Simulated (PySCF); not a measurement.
CF3O2S, SMILES O=[S](=O)C(F)(F)F (connectivity only; charge and spin as stated), charge -1, multiplicity 1. Atoms are numbered in the order given.

```xyz
7

O      1.4963    -0.2811     1.2735
S      1.0774     0.4394     0.0000
O      1.4963    -0.2811    -1.2735
C     -0.8381    -0.0012     0.0000
F     -1.0838    -1.3229     0.0000
F     -1.4665     0.5211    -1.0860
F     -1.4665     0.5211     1.0860
```
Charge -1, spin multiplicity 1.

The structure is a stationary point at B3LYP-D3(BJ)/def2-SVPD. The spin state was assumed, not searched. The isomer is the one that the SMILES or the coordinates give; other isomers of the formula were not compared.

Two levels are set side by side: PBE/pcSseg-1 (PySCF) and B3LYP/pcSseg-1 (PySCF). GIAO shifts against CFCl3 (¹⁹F), H2O (¹⁷O), H2S (³³S), TMS (¹³C) at the same level; non-relativistic, no solvent, atoms listed together averaged. Differences are taken from unrounded values.

```tsv
quantity	B3LYP	PBE	PBE minus B3LYP
δ(¹⁷O) of O1, O3 (ppm)	251.5	258.7	7.1
δ(³³S) of S2 (ppm)	776.4	766.1	-10.2
δ(¹³C) of C4 (ppm)	143.3	144.9	1.6
```

Rough cost on one machine, each run with all the roots and properties that it gave: B3LYP against PBE within a factor of 2.
